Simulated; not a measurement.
Species: the cadmium ion Cd2+. Configuration: [Ar] 3d10 4s2 4p(1/2: 2, 3/2: 3) 4d10 5s1 (not the ground configuration).

Calculated with a radial shooting solver on a logarithmic mesh with Libxc functionals: Dirac Kohn-Sham, BLYP, spin-unpolarised, spherical densities, finite nucleus; Fermi nuclear charge, rms radius 4.6087 fm.

Energy parts (eV):
total: -152197.581
kinetic: 159601.623
electron-nucleus: -368080.042
Hartree: 60481.481
exchange-correlation: -4200.643

Orbitals (lengths in bohr, moments of r in powers of bohr; r(max) is where P^2 peaks; r(90%) holds 90 % of the orbital's charge):
orbital  occ.  eigenvalue (eV)   r(max)      <r>  r(90%)   <1/r>  small-component weight
1s1/2       2        -26540.99  0.01968  0.03040  0.0546   50.64                3.10e-02
2s1/2       2        -3962.294   0.1113   0.1313   0.203   11.69                6.51e-03
2p1/2       2        -3691.188  0.08594   0.1112   0.182   11.68                6.53e-03
2p3/2       4        -3498.583  0.09029   0.1164   0.189   10.94                6.25e-03
3s1/2       2        -760.1286   0.3240   0.3581   0.528   4.104                1.85e-03
3p1/2       2        -651.4133   0.3104   0.3494   0.527   4.012                1.79e-03
3p3/2       4        -617.0177   0.3204   0.3604   0.542   3.832                1.72e-03
3d3/2       4        -424.4106   0.2640   0.3326   0.526   3.672                1.60e-03
3d5/2       6        -417.4192   0.2669   0.3361   0.531   3.625                1.58e-03
4s1/2       2        -131.2726   0.7934   0.8734    1.27   1.593                4.85e-04
4p1/2       2         -96.1444   0.8251   0.9295    1.37   1.476                4.28e-04
4p3/2       3         -90.1603   0.8496   0.9592    1.41   1.418                4.06e-04
4d3/2       4         -35.9708   0.9583    1.196    1.87   1.119                2.68e-04
4d5/2       6         -35.1924   0.9682    1.210    1.89   1.104                2.62e-04
5s1/2       1         -23.4160    2.092    2.388    3.47  0.5395                7.32e-05

The highest occupied level is 5s1/2 at -23.416 eV. The electron density at the nucleus is 1.596e+05 e/bohr^3. Summed over all electrons, <r^2> = 33.21 bohr^2, which gives a Langevin (diamagnetic) susceptibility term of -26.3 x 10^-6 cm^3/mol.

The run behind this took 0.15 s on one thread (processor not recorded).
